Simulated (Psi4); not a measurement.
Psi4 was given this input:
```
memory 2 GB

molecule {
0 1
  C    -0.01298196    0.00392095   -1.25022897
  Si    0.00669850   -0.00202315    0.64510011
  H    -0.01147190   -1.00712268   -1.64830101
  H    -0.89650587    0.50641306   -1.63436438
  H     0.85673226    0.51618733   -1.65253877
  H     0.00413621    1.37681588    1.13946736
  H    -1.17977102   -0.70041180    1.14524608
  H     1.21099302   -0.68708334    1.12046299
}

set basis cc-pvtz
set scf_type pk
set puream true
set d_convergence 1e-8
set dft_radial_points 99
set dft_spherical_points 590

energy('r2scan')
print_variables()
```

Question: What does this run give for the dipole moment, total energy, number of basis functions, nuclear repulsion energy?

Answer: 
- dipole moment: 0.67 D
- total energy: -331.1736 Eh
- number of basis functions: 148
- nuclear repulsion energy: 62.7681 Eh
